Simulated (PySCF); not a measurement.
C2H5BrSi2.
Bonds: Si1–C2, C2–C3 (triple), C3–Si4, Si4–Br5. Hydrogens: H6, H7, H8 on Si1; H9, H10 on Si4.

Theory: core-valence-separated Tamm–Dancoff BHandHLYP/aug-pcX-1 (pcseg-1 on H, def2-SVPD on Si, def2-SVPD on Br) in PySCF, non-relativistic, gas phase, PBE0-D3(BJ)/def2-SVP geometry. No empirical shift is added; at this level the pattern usually sits a few eV under experiment.

Question: List the carbon K-edge absorption lines.

Answer: 
```json
{"E (eV)": "282.37", "f": "0.0662", "core hole on": "C2", "main final orbital": "LUMO (74 %)", "polarisation": "across the triple bond"}
{"E (eV)": "282.45", "f": "0.0295", "core hole on": "C3", "main final orbital": "LUMO (70 %)", "polarisation": "across the triple bond"}
{"E (eV)": "282.50", "f": "0.0687", "core hole on": "C3", "main final orbital": "LUMO+1 (85 %)", "polarisation": "across the triple bond"}
{"E (eV)": "282.56", "f": "0.0310", "core hole on": "C2", "main final orbital": "LUMO+1 (84 %)", "polarisation": "across the triple bond"}
{"E (eV)": "285.99", "f": "0.0127", "core hole on": "C3", "main final orbital": "LUMO+2 (30 %)", "polarisation": "mixed"}
{"E (eV)": "286.26", "f": "0.0077", "core hole on": "C2", "main final orbital": "LUMO+2 (47 %)", "polarisation": "along the triple bond"}
{"E (eV)": "286.42", "f": "0.0057", "core hole on": "C3", "main final orbital": "LUMO+6 (47 %)", "polarisation": "along the triple bond"}
{"E (eV)": "286.56", "f": "0.0147", "core hole on": "C3", "main final orbital": "spread", "polarisation": "mixed"}
{"E (eV)": "286.60", "f": "0.0054", "core hole on": "C2", "main final orbital": "LUMO+2 (42 %)", "polarisation": "along the triple bond"}
{"E (eV)": "287.01", "f": "0.0039", "core hole on": "C2", "main final orbital": "LUMO+3 (56 %)", "polarisation": "across the triple bond"}
{"E (eV)": "287.23", "f": "0.0072", "core hole on": "C2", "main final orbital": "LUMO+7 (51 %)", "polarisation": "across the triple bond"}
```

The first line with a tenth or more of the strongest one's intensity is at 282.37 eV (f = 0.066), with the hole on C2 (alkyne carbon), polarised across the triple bond: a 1s→π* resonance. The strongest listed is at 282.50 eV (f = 0.069; C3).

Roots within 0.03 eV whose holes lie on the same, on equivalent or on shared atoms are summed into one line, and the highest roots are left out, as the search may have cut off their partners. Final orbitals are the ground state's empty Kohn–Sham orbitals.

Question: What is the summed oscillator strength of the listed C K lines, and their intensity-weighted mean energy?

Answer: Σf = 0.253 over 11 lines from 282.37 to 287.23 eV; the weighted mean is 283.38 eV. The strongest line holds 27 % of the sum.

Only the lowest roots of each edge were sought. Relativistic effects, spin–orbit coupling among them, are left out although an element past zinc is present.

Time: 8.7 s of wall time; peak memory 0.67 GiB. Hardware: one thread, Arm Neoverse V2 (aarch64), no GPU, shared host with 96 logical CPUs at a one-minute load of 31.
